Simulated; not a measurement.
Results of a calculation; reference values are marked as such.
Correlation energies from several functionals, in hartree. Species: Ba [Xe] 6s2; Cs [Xe] 6s1; O5+ [He] 2s1. Level of theory: non-relativistic Kohn-Sham, r2SCAN, spin-polarised, spherical densities, point nucleus; meta-GGA in the generalised Kohn-Sham scheme (a radial shooting solver on a logarithmic mesh with Libxc functionals). Every spin shell is full or empty, so the densities are truly spherical. Functionals are evaluated on that one density, not self-consistently.

functional       Ba       Cs        O5+
PW92        -5.3547  -5.2571   -0.22461
VWN5        -5.3772  -5.2794   -0.22565
Chachiyo    -5.2865  -5.1898   -0.22100
PBE         -3.0097  -2.9568  -0.057554
PBEsol      -3.4022  -3.3410  -0.074688
LYP         -2.8304  -2.7790  -0.076957
PW91        -3.2496  -3.1919  -0.071298
AM05        -4.9942  -4.9038   -0.19666
OP (B88)    -2.7445  -2.6985  -0.079891
TPSS        -3.0124  -2.9572  -0.055709
revTPSS     -3.0502  -2.9927  -0.058154
SCAN        -3.0121  -2.9491  -0.056779
r2SCAN      -3.0306  -2.9675  -0.056882
B95         -3.6869  -3.6126  -0.080813
Tao-Mo      -2.9106  -2.8579  -0.040223

Timing: 3 timed runs behind this took 0.05 to 0.19 s of wall time each, on one thread (processor not recorded).
